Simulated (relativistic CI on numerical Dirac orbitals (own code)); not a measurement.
# Electric-dipole transitions in No⁷⁸⁺

Calculated at this level of theory: Dirac-Coulomb-Breit CI, orbitals from a KLI potential per configuration, a model potential for QED, unscaled Slater integrals (own radial code, finite nucleus).

Configurations in the expansion (outside the closed core [Ne]): 3s2 3p6 3d6, 3s2 3p5 3d7, 3s2 3p4 3d8, 3s 3p6 3d7, 3p6 3d8, 3s 3p5 3d8, 3s2 3p6 3d5 4s, 3s2 3p6 3d5 4p, 3s2 3p4 3d7 4s, 3s2 3p6 3d5 4d, 3s2 3p5 3d6 4s, 3s2 3p6 3d5 4f, 3s2 3p4 3d7 4p, 3s2 3p4 3d7 4d, 3s2 3p5 3d6 4p, 3s2 3p6 3d4 4s2, 3s 3p5 3d7 4s, 3s2 3p6 3d4 4s 4p, 3s2 3p6 3d5 5s, 3s 3p6 3d6 4s, 3s2 3p5 3d5 4s2, 3s2 3p6 3d5 5p, 3p6 3d7 4s, 3s 3p6 3d6 4p, 3s2 3p6 3d5 5f, 3p6 3d7 4p, 3s 3p6 3d5 4s2, 3p6 3d7 4d. Levels of other configurations are missing.

| λ vac (nm) | Lower | Upper | A (s⁻¹) | log gf | S velocity/length |
| --- | --- | --- | --- | --- | --- |
| 0.29966 | 3s2 3p6 3d6 3P_2 [2] | 3s2 3p6 3d5 4p 3D°_3 [369] | 4.77e+13 | -0.35 | 0.98 |
| 0.29976 | 3s2 3p6 3d6 3F_4 [1] | 3s2 3p6 3d5 4p 3F°_4 [358] | 4.06e+13 | -0.31 | 0.98 |
| 0.29980 | 3s2 3p6 3d6 3F_4 [1] | 3s2 3p6 3d5 4p 3G°_5 [357] | 2.54e+13 | -0.42 | 0.98 |
| 0.30057 | 3s2 3p6 3d6 3F_4 [1] | 3s2 3p6 3d5 4p 3G°_5 [350] | 3.20e+13 | -0.32 | 0.98 |
| 0.55528 | 3s2 3p6 3d6 3H_4 [18] | 3s2 3p5 3d7 3F°_4 [167] | 2.58e+13 | 0.03 | 0.93 |
| 0.55670 | 3s2 3p6 3d6 3H_5 [20] | 3s2 3p5 3d7 3F°_4 [167] | 4.03e+13 | 0.23 | 0.89 |
| 0.55675 | 3s2 3p6 3d6 1I_6 [21] | 3s2 3p5 3d7 3G°_5 [169] | 5.94e+13 | 0.48 | 0.88 |
| 0.55939 | 3s2 3p6 3d6 1G_4 [24] | 3s2 3p5 3d7 3D°_3 [170] | 4.56e+13 | 0.18 | 0.90 |
| 0.55977 | 3s2 3p5 3d7 3H°_6 [61] | 3s2 3p4 3d8 3G_5 [218] | 7.05e+13 | 0.56 | 0.92 |
| 0.56061 | 3s2 3p6 3d6 1G_4 [43] | 3s2 3p5 3d7 1G°_4 [189] | 6.41e+13 | 0.43 | 0.93 |
| 0.56077 | 3s2 3p5 3d7 3I°_7 [51] | 3s2 3p4 3d8 3H_6 [213] | 8.35e+13 | 0.71 | 0.92 |
| 0.56123 | 3s2 3p5 3d7 3G°_5 [59] | 3s2 3p4 3d8 3F_4 [217] | 6.80e+13 | 0.46 | 0.93 |
| 0.56134 | 3s2 3p6 3d6 3D_3 [10] | 3s2 3p5 3d7 3D°_2 [154] | 4.03e+13 | -0.02 | 0.90 |
| 0.56163 | 3s2 3p6 3d6 3H_6 [7] | 3s2 3p5 3d7 3G°_5 [152] | 5.76e+13 | 0.48 | 0.88 |
| 0.56196 | 3s2 3p6 3d6 3G_5 [8] | 3s2 3p5 3d7 3G°_5 [152] | 2.56e+13 | 0.12 | 0.93 |
| 0.56297 | 3s2 3p6 3d6 5D_4 [4] | 3s2 3p5 3d7 3F°_4 [151] | 2.81e+13 | 0.08 | 0.92 |
| 0.56314 | 3s2 3p6 3d6 1G_4 [12] | 3s2 3p5 3d7 3F°_3 [156] | 5.48e+13 | 0.26 | 0.90 |
| 0.56316 | 3s2 3p6 3d6 5D_3 [5] | 3s2 3p5 3d7 3F°_4 [151] | 2.33e+13 | 0.00 | 0.95 |
| 0.56568 | 3s2 3p6 3d6 3G_5 [8] | 3s2 3p5 3d7 3F°_4 [151] | 2.30e+13 | 0.00 | 0.89 |
| 0.56812 | 3s2 3p6 3d6 1I_6 [21] | 3s2 3p5 3d7 3I°_6 [164] | 3.22e+13 | 0.31 | 0.91 |
| 0.59737 | 3s2 3p5 3d7 5G°_6 [30] | 3s 3p6 3d7 5F_5 [172] | 5.99e+13 | 0.55 | 0.94 |
| 0.59762 | 3s2 3p5 3d7 3F°_4 [35] | 3s 3p6 3d7 3D_3 [178] | 5.82e+13 | 0.34 | 0.96 |
| 0.59781 | 3s2 3p5 3d7 3H°_6 [47] | 3s 3p6 3d7 5F_5 [194] | 4.90e+13 | 0.46 | 0.93 |
| 0.59848 | 3s2 3p5 3d7 5G°_5 [46] | 3s 3p6 3d7 5F_4 [193] | 5.39e+13 | 0.42 | 0.95 |
| 0.60192 | 3s2 3p5 3d7 3G°_5 [31] | 3s 3p6 3d7 5F_5 [172] | 2.77e+13 | 0.22 | 1.00 |
| 1.3682 | 3s2 3p6 3d6 3P_2 [2] | 3s2 3p5 3d7 3P°_1 [41] | 5.35e+12 | -0.35 | 0.87 |
| 1.3768 | 3s2 3p6 3d6 5D_4 [4] | 3s2 3p5 3d7 3F°_3 [68] | 2.96e+12 | -0.23 | 0.77 |
| 1.3797 | 3s2 3p6 3d6 5D_3 [5] | 3s2 3p5 3d7 3P°_2 [67] | 4.20e+12 | -0.22 | 0.81 |
| 1.3814 | 3s2 3p6 3d6 3F_4 [1] | 3s2 3p5 3d7 3D°_3 [39] | 7.87e+12 | 0.20 | 0.76 |
| 1.3826 | 3s2 3p6 3d6 5D_4 [4] | 3s2 3p5 3d7 3G°_3 [66] | 4.22e+12 | -0.07 | 0.78 |
| 1.3851 | 3s2 3p6 3d6 3G_5 [8] | 3s2 3p5 3d7 3F°_4 [70] | 6.91e+12 | 0.25 | 0.76 |
| 1.3851 | 3s2 3p6 3d6 3H_6 [7] | 3s2 3p5 3d7 3G°_5 [69] | 6.98e+12 | 0.34 | 0.75 |
| 1.3972 | 3s2 3p6 3d6 3H_4 [18] | 3s2 3p5 3d7 3G°_3 [94] | 5.07e+12 | 0.02 | 0.78 |
| 1.4084 | 3s2 3p6 3d6 1I_6 [21] | 3s2 3p5 3d7 1H°_5 [95] | 6.48e+12 | 0.33 | 0.75 |
| 1.4112 | 3s2 3p6 3d6 1G_4 [12] | 3s2 3p5 3d7 3F°_3 [77] | 4.84e+12 | 0.00 | 0.77 |
| 1.4120 | 3s2 3p6 3d6 3H_5 [20] | 3s2 3p5 3d7 3G°_4 [93] | 5.20e+12 | 0.15 | 0.77 |
| 1.4128 | 3s2 3p6 3d6 3F_4 [1] | 3s2 3p5 3d7 3F°_4 [37] | 6.36e+12 | 0.23 | 0.86 |
| 1.4282 | 3s2 3p6 3d6 1G_4 [12] | 3s2 3p5 3d7 1G°_4 [72] | 3.16e+12 | -0.06 | 0.84 |
| 1.4298 | 3s2 3p5 3d7 3F°_4 [37] | 3s2 3p4 3d8 3F_4 [111] | 7.37e+12 | 0.31 | 0.91 |
| 1.4302 | 3s2 3p6 3d6 3P_2 [2] | 3s2 3p5 3d7 3D°_3 [38] | 2.04e+12 | -0.36 | 0.88 |
| 1.4391 | 3s2 3p6 3d6 5D_3 [5] | 3s2 3p5 3d7 3D°_3 [57] | 3.93e+12 | -0.07 | 0.81 |
| 1.4451 | 3s2 3p6 3d6 3H_6 [7] | 3s2 3p5 3d7 3H°_6 [61] | 3.91e+12 | 0.20 | 0.79 |
| 1.4473 | 3s2 3p6 3d6 5D_4 [4] | 3s2 3p5 3d7 3F°_4 [55] | 2.55e+12 | -0.14 | 0.83 |
| 1.4487 | 3s2 3p6 3d6 3P_2 [2] | 3s2 3p5 3d7 3P°_2 [36] | 3.46e+12 | -0.26 | 0.77 |
| 1.5040 | 3s2 3p6 3d6 3F_4 [1] | 3s2 3p5 3d7 3G°_5 [31] | 1.13e+12 | -0.38 | 0.88 |

Terms are leading LS components. Brackets give the number of a level in order of energy, since labels repeat. The list gives strong lines, with weight on those to low levels, among the lowest 400 of 9786 levels, so that lines to higher ones, which can be the strongest, are missing. Levels whose partners in the same complex of configurations lie outside the list can be far off, and so can their lines. Rates are taken at the computed energies, electric ones in the length gauge. A velocity-to-length ratio far from 1 marks an uncertain rate.

At this charge energies of transitions that change n are usually good to better than 1 %, and those within a shell (Δn = 0) to a few per cent.

LS names give the leading component of a level, which can be under half, so a name can repeat, a term be missing and a line seem to break the LS rules.

Time and hardware: the calculation behind this took 20 s of wall time on one thread (processor not recorded).
